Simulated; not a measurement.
A set of 12 reactions (group exchange), with CCSD(T)/CBS values in kJ/mol:

```tsv
reaction	ΔE
`CNC(=N)[SiH3]` + `O[SiH](O)F` → `O[Si](O)(F)[SiH3]` + `CNC=N`	6.2
`CC(C)(O)[SiH3]` + `[AlH3]` → `C[C](O)([AlH2])[SiH3]` + CH₄	-18.7
`[SiH3][CH2][InH][SiH3]` + `CF` → `F[CH2][InH][SiH3]` + `C[SiH3]`	35.4
`CCB(C)N` + `CCC(C)=O` → `CCCC(=O)CC` + `CBN`	35.3
`NC(S)[SeH]` + `CC` → `CC[SeH]` + `NCS`	9.5
`C/C=C/C(=O)OCC` + `[BH]1[NH][SnH2]1` → `[CH3][SnH]1[BH][NH]1` + `C=CC(=O)OCC`	-19.2
`NC(S)[SeH]` + `C[SiH2]Br` → `[SeH][SiH2]Br` + `CC(N)S`	-61.2
`OC[SiH2]P` + `CC(O)CF` → `F[SiH2]P` + `CC(O)CCO`	-202.9
`C=C/C(Cl)=N/[SiH3]` + `FC(F)F` → `C=CC(F)(F)F` + `[SiH3]/N=C/Cl`	25.3
`CNC(=N)[SiH3]` + `C=CC(=C)C` → `C=CC(=C)[SiH3]` + `CNC(C)=N`	-16.1
`O[SiH]1C=C1[SeH]` + `BBCl` → `ClBB[SeH]` + `O[SiH]1C=C1`	-119.4
`[NH2][In]([F])[CH]=O` + CH₄ → `[CH3][In]([NH2])[CH]=O` + H–F	88.6
```

Calculated with an electronic-structure code (gas phase, PBE0-D4/def2-TZVP geometries, no zero-point term in ΔE). CBS: MP2 limit from def2 TZ/QZ plus the TZ coupled-cluster correction, frozen cores. This one scheme is used for every species. Double bonds are as drawn, so ΔE can hold a change between cis and trans. DFT in def2-TZVPP. B3LYP here is the variant with VWN-RPA as its local correlation; programs differ in this. def2 core potentials past Kr. For Br, In, Se, Sn outer-core shells are correlated without core-valence functions, which leaves a few kJ/mol of doubt a bond. Scalar relativity is left out up to krypton. One conformer a species, not always the lowest.

Question: Give the mean, mean absolute and largest difference (level minus CCSD(T)/CBS, kJ/mol) for: r2SCAN-D4, PBE0-D4, B2PLYP, PBE, r2SCAN, PBE0, B3LYP, HF/def2-TZVPP, CCSD(T)/def2-TZVPP, MP2/def2-QZVPP, SCS-MP2/def2-QZVPP, HF/CBS(def2), MP2/CBS(def2), CCSD/CBS(def2). (Best estimate.)

Answer: the program gave:
```
             level  mean  mean absolute  largest
         r2SCAN-D4   3.5            7.4     18.9
           PBE0-D4   1.7            5.7     14.9
            B2PLYP   2.3            4.4     13.9
               PBE   2.9            9.9     22.7
            r2SCAN   3.3            7.5     19.9
              PBE0   1.1            6.1     15.0
             B3LYP   2.6            8.0     20.8
     HF/def2-TZVPP   0.7            9.3     19.6
CCSD(T)/def2-TZVPP   0.4            1.8      4.1
    MP2/def2-QZVPP   1.3            4.0     -9.4
SCS-MP2/def2-QZVPP   1.6            2.9      7.6
      HF/CBS(def2)   0.7            9.3     21.1
     MP2/CBS(def2)   1.1            4.1     -9.8
    CCSD/CBS(def2)  -0.7            1.8     -4.4
```

The largest T1 diagnostic in the set is 0.018, for `[NH2][In]([F])[CH]=O` (customary mark 0.02).

CCSD(T)/CBS is a level of theory with its own doubt, and the functionals carry their triple-zeta basis error, so these figures describe this set and don't rank the functionals.

Wall-clock times of runs on species here (2 to 19 atoms): PBE0-D4/def2-TZVPP single point (45 runs), 0.15 to 11 s each on 2 to 4 threads, plus one NVIDIA H100 GPU for 4 of the runs; CCSD(T)/def2-QZVPP single point (7 runs), 0.75 s to 4.8 min each on 2 to 4 threads, plus one NVIDIA H100 GPU for one of the runs; PBE0-D4/def2-TZVP relaxation (45 runs), 0.76 s to 3.2 min each on 2 to 4 threads, plus one NVIDIA H100 GPU for 4 of the runs; PBE0-D4/def2-TZVP vibrational analysis (39 runs), 1.2 s to 4.5 min each on 2 to 4 threads. They ran on various AMD EPYC, Arm Neoverse and Intel Xeon processors (where recorded). Some hosts and some GPUs were shared with other jobs. The program was a development build.
